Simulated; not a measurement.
Consider the redistribution: `[SiH3]CBC=S` + `[AlH2][O][SiH2][AlH2]` → `[AlH2][SiH2]BC[SiH3]` + `[AlH2][O]C=S`.

Isolated molecules relaxed with PBE0-D4/def2-TZVP; ΔE leaves out vibrations. CCSD(T)/CBS is the MP2 limit (def2-TZVPP, def2-QZVPP) plus CCSD(T) − MP2 in def2-TZVPP, frozen cores. Functionals use def2-TZVPP. B3LYP here is the variant with VWN-RPA as its local correlation; programs differ in this. One conformer a species, not always the lowest.

```
             level  ΔE (kJ/mol)  difference from CCSD(T)/CBS
            PBE-D4        113.1                        -32.5
         r2SCAN-D4        128.4                        -17.2
          B3LYP-D4        136.6                         -9.0
           ωB97M-V        139.8                         -5.8
               PBE        111.9                        -33.7
             B3LYP        134.6                        -11.0
     HF/def2-QZVPP        157.8                         12.2
SCS-MP2/def2-QZVPP        154.3                          8.7
     MP2/CBS(def2)        152.8                          7.2
    CCSD/CBS(def2)        149.5                          3.9
       CCSD(T)/CBS        145.6                            0
```

Largest T1 diagnostic among the species: 0.018.

From PBE to PBE0 (25 % exact exchange), in def2-TZVPP and without D4, ΔE moves by +9.1 kJ/mol. In def2-TZVPP, CCSD(T) changes the Hartree–Fock value by −14.8 kJ/mol (the triples alone add −3.8 kJ/mol) and MP2 changes it by −7.6 kJ/mol.

CCSD(T)/CBS has its own doubt, a few kJ/mol and more with outer-core shells, so smaller differences from it don't rank the levels.

Wall-clock times of runs on species here (7 to 15 atoms): PBE-D4/def2-TZVPP single point (4 runs), 0.95 to 3.6 s each; r2SCAN-D4/def2-TZVPP single point (4 runs), 1.6 to 7 s each; MP2/def2-QZVPP single point (4 runs), 5.5 to 36 s each; CCSD(T)/def2-TZVPP single point (4 runs), 13 s to 17 min each. They ran on 2 to 4 threads of various AMD EPYC, Arm Neoverse and Intel Xeon processors. The hosts were shared with other jobs. The program was a development build.
